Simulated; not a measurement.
Born–Oppenheimer molecular dynamics of CH5BrGe (8 atoms, charge 0, multiplicity 1). It starts at the highest image of a converged band. Of that band: Neighbouring images differ by up to 1.6 eV, so the band resolves the path poorly. A vibrational analysis at the climbing image gives one clearly imaginary mode, 204i cm⁻¹: a first-order saddle point.

The calculation used RKS PBE-D4/def2-SVP.

```yaml
ensemble: NVE (velocity Verlet)
time_step: 0.5 fs
steps_asked: 200
starting_velocities_drawn_for: 100 K
seed: 4071
```

First frame:

```xyz
8
Properties=species:S:1:pos:R:3
Ge -1.111 -0.517 -0.179
Br 2.512 -0.466 -0.965
C 0.086 0.693 0.560
H 1.133 0.262 -0.040
H -1.653 -0.323 -1.611
H -1.205 -1.964 0.350
H 0.278 0.574 1.641
H -0.040 1.743 0.244
```

(1) How far do the bonds stretch over the last three quarters of this one trajectory? (Pairs bonded in most of those frames.)

Answers

(1) 
```tsv
bond	mean (Å)	spread (Å)	shortest	longest
Ge1–C3	1.871	0.023	1.83	1.93
Ge1–H5	1.544	0.006	1.53	1.55
Ge1–H6	1.543	0.002	1.54	1.55
Br2–H4	1.883	0.124	1.75	2.19
C3–H4	1.249	0.064	1.12	1.33
C3–H7	1.105	0.011	1.09	1.12
C3–H8	1.105	0.007	1.09	1.12
```

Mean temperature of the second half: 110 K. The conserved energy stayed within 0.032 meV per atom of its start (net change 0.011 meV per atom), so the integration is sound. A run of 0.1 ps of so small a system gives no equilibrium averages. The orbitals stay closed-shell, which can raise the energy where a bond breaks towards radicals; this wasn't checked here.

The run took 5.9 min on 2 threads of Arm Neoverse V1 (shared host), peak memory 0.31 GiB.
